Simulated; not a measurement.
Db II, configuration [Rn] 5f14 6d2 7s2. Calculated with a radial shooting solver on a logarithmic mesh with Libxc functionals: Dirac Kohn-Sham, PBEsol, spin-unpolarised, spherical densities, finite nucleus; open shells fill j = l - 1/2 first; Fermi nuclear charge, rms radius 5.96 fm (estimated from 0.836 A^(1/3) + 0.57 fm).

Unscreened Slater integrals over Kohn-Sham orbitals (cm^-1). Large and small components are both included. Empty in this configuration: 6d5/2.

integral          value
F0(6d3/2,6d3/2)   90028
F2(6d3/2,6d3/2)   46792
F0(6d3/2,7s1/2)   75460
G2(6d3/2,7s1/2)   28273
F0(6d3/2,5f7/2)  114040
F2(6d3/2,5f7/2)   33533
G3(6d3/2,5f7/2)   12316
G5(6d3/2,5f7/2)  9437.2
F0(6d3/2,5f5/2)  114420
F2(6d3/2,5f5/2)   32610
G1(6d3/2,5f5/2)   14220
G3(6d3/2,5f5/2)   11391
F0(6d3/2,6d5/2)   86739
F2(6d3/2,6d5/2)   44863
G2(6d3/2,6d5/2)   44687
G4(6d3/2,6d5/2)   29365
F0(7s1/2,7s1/2)   67948
F0(7s1/2,5f7/2)   86354
G3(7s1/2,5f7/2)  4101.0
F0(7s1/2,5f5/2)   86543
G3(7s1/2,5f5/2)  3896.9
F0(7s1/2,6d5/2)   73750
G2(7s1/2,6d5/2)   30526
F0(5f7/2,5f7/2)  217970
F2(5f7/2,5f7/2)  108920
F4(5f7/2,5f7/2)   71602
F6(5f7/2,5f7/2)   52790
F0(5f7/2,5f5/2)  221070
F2(5f7/2,5f5/2)  110500
F4(5f7/2,5f5/2)   72685
G2(5f7/2,5f5/2)  110260
G4(5f7/2,5f5/2)   72551
G6(5f7/2,5f5/2)   53515
F0(5f7/2,6d5/2)  107070
F2(5f7/2,6d5/2)   29205
F4(5f7/2,6d5/2)   14234
G1(5f7/2,6d5/2)   12329
G3(5f7/2,6d5/2)  9911.5
G5(5f7/2,6d5/2)  7652.4
F0(5f5/2,5f5/2)  224290
F2(5f5/2,5f5/2)  112270
F4(5f5/2,5f5/2)   73915
F0(5f5/2,6d5/2)  107390
F2(5f5/2,6d5/2)   28346
F4(5f5/2,6d5/2)   13587
G1(5f5/2,6d5/2)   11089
G3(5f5/2,6d5/2)  9130.5
G5(5f5/2,6d5/2)  7106.3
F0(6d5/2,6d5/2)   83818
F2(6d5/2,6d5/2)   43445
F4(6d5/2,6d5/2)   28505

Cost: the run behind this took 0.22 s on one thread of Arm Neoverse V2. The host was shared with other jobs.
